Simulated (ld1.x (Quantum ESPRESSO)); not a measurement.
## Pseudopotential generation for titanium: PAW, PBE, scalar-relativistic.

```
Element                 : Ti
Generator               : ld1.x (Quantum ESPRESSO) 7.5
Type                    : PAW
Functional              : PBE
Relativity              : scalar-relativistic
Frozen core             : [Ar]
Valence charge          : 4
Reference configuration : 3d2 4s1 4p0 (charge +1)
Partial waves           : 4s (bound): rcut 1.90, rcutus 2.15 bohr; 4s channel at 1.9 Ry: rcut 1.90, rcutus 2.15 bohr; 4p (bound, empty): rcut 2.65, rcutus 3.35 bohr; 4p channel at 0.55 Ry: rcut 2.65, rcutus 3.35 bohr; 3d (bound): rcut 1.25, rcutus 1.65 bohr; 3d channel at -0.1 Ry: rcut 1.25, rcutus 1.65 bohr
Local potential         : all-electron potential smoothed inside 1.35 bohr (lloc = -1)
Core correction         : a·sin(br)/r model core, default radius (core density twice the valence density)
Augmentation charge     : PSQ, inside the norm-conserving radii
```

All-electron outer shells of the reference configuration (PBE, scalar-relativistic, ld1.x):

```tsv
shell	level (eV)	outermost node (bohr)	outermost maximum (bohr)
3p	-46.15	0.37	0.90
3d	-11.37	–	0.98
4s	-10.35	1.24	2.74
4p	-6.61	1.37	3.35
```

(1) Is a potential produced?

Answers

(1) No. ld1.x (Quantum ESPRESSO) 7.5 stopped with "run_pseudo: Errors in PS-KS equation": the pseudo-atom solver did not find the valence states with the expected number of nodes, which is the usual sign of a ghost state. Before that it printed "Warning: n=1, l=0 expected 0 nodes, found 1".

Cost: the run behind this lasted 1.2 s of wall time on one thread (processor not recorded).
